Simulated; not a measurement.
Consider the substitution at a C–C bond: `CCC[SiH2]O` + `NC(N)O` → `COC(N)N` + `CC[SiH2]O`.

Gas-phase electronic energies from the program, PBE0-D4/def2-TZVP geometries. CBS: MP2 limit from def2 TZ/QZ plus the TZ coupled-cluster correction, frozen cores. Functionals use def2-TZVPP. Each species was taken in one conformer, which may not be the lowest.

```
         level  ΔE (eV)
        PBE-D4     0.37
 HF/def2-QZVPP     0.28
  HF/CBS(def2)     0.28
CCSD/CBS(def2)     0.41
```

What does CCSD(T)/CBS give? (Best estimate.)

The calculation gave: +0.41 eV. The listed levels differ from it by -0.04, -0.13, -0.13, 0.00 eV.

Largest T1 diagnostic among the species: 0.010.

In def2-TZVPP, CCSD(T) changes the Hartree–Fock value by +0.10 eV (the triples alone add +0.00 eV) and MP2 changes it by +0.14 eV.

CCSD(T)/CBS has its own doubt, a few kJ/mol and more with outer-core shells, so smaller differences from it don't rank the levels.

Wall times of runs on species here (10 to 15 atoms): PBE-D4/def2-TZVPP single point (4 runs), 1.2 to 3 s each; CCSD(T)/def2-TZVPP single point (4 runs), 39 s to 10 min each. They ran on 2 to 4 threads of various AMD EPYC and Intel Xeon processors. The hosts were shared, and the program was a development build.
